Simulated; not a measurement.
`CC#C[SiH3]`. Charge 0, multiplicity 1.

```xyz
10

C     0.886    0.676    1.936
C     0.310    0.238    0.683
C    -0.170   -0.128   -0.365
Si   -0.887   -0.676   -1.939
H     1.974    0.569    1.922
H     0.498    0.085    2.769
H     0.650    1.726    2.126
H    -2.196   -0.010   -2.158
H    -1.091   -2.147   -1.917
H     0.026   -0.331   -3.057
```

(1) List the harmonic frequencies (cm⁻¹, unscaled) at PBE0-D4/def2-TZVP. (An estimate is asked.)

## Answers

(1) The calculation gave: 10i, 139, 139, 387, 387, 531, 683, 683, 931, 944, 944, 1042, 1042, 1076, 1401, 1464, 1464, 2234, 2234, 2234, 2303, 3050, 3121, 3121.

Wall-clock time of a run on this molecule: PBE0-D4/def2-TZVP vibrational analysis, 2.7 min. It ran on 2 threads of Arm Neoverse V1. Shared host; development build.
